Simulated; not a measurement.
Program: an electronic-structure code. Geometries: PBE0-D4/def2-TZVP. ΔE: electronic, gas phase. CBS: MP2 limit from def2 TZ/QZ plus the TZ coupled-cluster correction, frozen cores. Functionals use def2-TZVPP. B3LYP here is the variant with VWN-RPA as its local correlation; programs differ in this. Elements past krypton have def2 core potentials. For Ge, I outer-core shells are correlated without core-valence functions, which leaves a few kJ/mol of doubt a bond. Scalar relativity is left out up to krypton.

`N#[C][Ge]([F])([Cl])[Cl]` + `CC(C)I` → `[F][Ge]([Cl])([Cl])[I]` + `CC(C)C#N`  (formal exchange of groups at a Ge–C bond)

```
             level  ΔE (kJ/mol)  difference from CCSD(T)/CBS
       LDA (SPW92)       -122.4                        -18.5
           BLYP-D4       -110.6                         -6.7
          B3LYP-D4       -115.9                        -12.0
      CAM-B3LYP-D4       -116.7                        -12.8
           ωB97X-V       -114.1                        -10.2
              BLYP       -111.4                         -7.5
           r2SCANh       -118.2                        -14.3
         CAM-B3LYP       -116.5                        -12.6
       HF/def2-SVP       -124.2                        -20.3
SCS-MP2/def2-TZVPP        -97.3                          6.6
       CCSD(T)/CBS       -103.9                            0
```

Largest T1 diagnostic among the species: 0.012.

From r2SCAN to r2SCAN0 (25 % exact exchange), in def2-TZVPP and without D4, ΔE moves by −4.4 kJ/mol. Leaving LDA and LC-ωPBE aside and taking each functional with its dispersion term where it has one, the values, not all of them listed here, spread over 12.3 kJ/mol, from BHLYP-D4 to B2PLYP. LDA lies −6.1 kJ/mol from PBE without D4. In def2-TZVPP, CCSD(T) changes the Hartree–Fock value by +22.8 kJ/mol (the triples alone add +3.6 kJ/mol) and MP2 changes it by +20.2 kJ/mol.

CCSD(T)/CBS has its own doubt, a few kJ/mol and more with outer-core shells, so smaller differences from it don't rank the levels.

Wall times of runs on species here (5 to 12 atoms): BLYP-D4/def2-TZVPP single point (4 runs), 1.4 to 2.6 s each on 2 to 4 threads; CAM-B3LYP-D4/def2-TZVPP single point (4 runs), 2 to 6.5 s each on 2 to 4 threads; wB97X-V/def2-TZVPP single point (4 runs), 3.8 to 11 s each on 2 to 4 threads; PBE0-D4/def2-TZVP vibrational analysis (4 runs), 40 s to 2.1 min each on 2 to 4 threads, plus one NVIDIA H100 GPU for one of the runs. They ran on various AMD EPYC, Arm Neoverse and Intel Xeon processors (where recorded). Some hosts and some GPUs were shared, so the times are rough. The program was a development build.
